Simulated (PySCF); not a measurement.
thiadiazoloquinoxaline (C8H4N4S), SMILES c1cnc2cc3nsnc3cc2n1. Heavy atoms are numbered as in [cH:1]1[cH:2][n:3][c:4]2[cH:5][c:6]3[n:7][s:8][n:9][c:10]3[cH:11][c:12]2[n:13]1. Hydrogens are named by the atom that carries them.

Coordinates come from a PBE0-D3(BJ)/def2-SVP optimisation.

Method: r2SCAN/def2-SVP in PySCF.

ESP charges are fitted to the potential on shells at 1.4 to 2.0 van der Waals radii. Atomic charges (e), one atom of each kind:

```json
[
 {"atom": "C1 (CH)", "meta-Löwdin": "0.01", "ESP fit": "?", "Löwdin": "0.01", "IAO": "-0.02"},
 {"atom": "N3", "meta-Löwdin": "-0.22", "ESP fit": "?", "Löwdin": "-0.05", "IAO": "-0.24"},
 {"atom": "C4", "meta-Löwdin": "0.08", "ESP fit": "0.43", "Löwdin": "-0.01", "IAO": "0.09"},
 {"atom": "C5 (CH)", "meta-Löwdin": "-0.11", "ESP fit": "-0.65", "Löwdin": "-0.01", "IAO": "-0.15"},
 {"atom": "C6", "meta-Löwdin": "0.07", "ESP fit": "?", "Löwdin": "-0.05", "IAO": "0.07"},
 {"atom": "N7", "meta-Löwdin": "-0.41", "ESP fit": "-0.42", "Löwdin": "-0.29", "IAO": "-0.46"},
 {"atom": "S8", "meta-Löwdin": "0.66", "ESP fit": "0.36", "Löwdin": "0.65", "IAO": "0.77"},
 {"atom": "H on C1", "meta-Löwdin": "0.11", "ESP fit": "0.07", "Löwdin": "0.03", "IAO": "0.15"},
 {"atom": "H on C5", "meta-Löwdin": "0.14", "ESP fit": "?", "Löwdin": "0.05", "IAO": "0.18"}
]
```

**Question.** Some entries are withheld; supply them. (Estimate from the structure and the level; the computed values follow.)

**Answer.** 
- C1 (CH), ESP fit: 0.14
- N3, ESP fit: -0.45
- C6, ESP fit: 0.44
- H on C5, ESP fit: 0.27

**Question.** Give the Mayer and Wiberg (Löwdin basis) orders of the bonds. (The exact figures need the calculation; the answer reports its results.)

**Answer.** 
```csv
bond,Mayer,Wiberg
C1–C2,1.14,1.25
C2–N3,1.70,1.81
N3–C4,1.33,1.37
C4–C5,1.34,1.44
C5–C6,1.21,1.33
C6–N7,1.40,1.56
N7–S8,1.29,1.50
S8–N9,1.29,1.50
C6–C10,1.09,1.14
N9–C10,1.40,1.56
C10–C11,1.21,1.33
C4–C12,1.09,1.15
C11–C12,1.34,1.44
C1–N13,1.70,1.81
C12–N13,1.33,1.37
```
